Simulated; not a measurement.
TiMeF3 (CH3F3Ti), relaxed as a singlet with RKS r2SCAN-D4/def2-SVP, starting from the GFN2-xTB geometry. Force threshold 0.02 eV/Å.

Start:

```xyz
8

Ti   -0.2722    0.9053   -0.4490
C     0.2620   -0.8713    0.4324
H     0.9325   -0.6832    1.2820
H     0.7798   -1.5118   -0.2946
H    -0.6329   -1.3957    0.7946
F    -1.2312    0.3486   -1.7429
F     1.2566    1.5387   -0.8552
F    -1.0947    1.6694    0.8328
```

```
step  energy (eV)  largest force component (eV/Å)  SCF passes
   1  -32343.1396                           1.840          28
   2  -32343.2963                           0.337          37
   3  -32343.2994                           0.026          31
   4  -32343.2996                           0.006          32
```

Force components are those of the run's own axes.

End:

```xyz
8

Ti   -0.252    0.838   -0.416
C     0.278   -0.925    0.459
H     0.936   -0.719    1.321
H     0.813   -1.550   -0.277
H    -0.631   -1.448    0.801
F    -1.264    0.435   -1.774
F     1.227    1.615   -0.906
F    -1.108    1.755    0.791
```

By distances, no bond broke or formed. The bond that changes most is Ti1–F8, from 1.70 to 1.74 Å (atoms count from 1).

No frequencies were taken in this run, so the end may be a saddle point.

It took 9 s on 4 threads of Arm Neoverse V2 on a shared host.
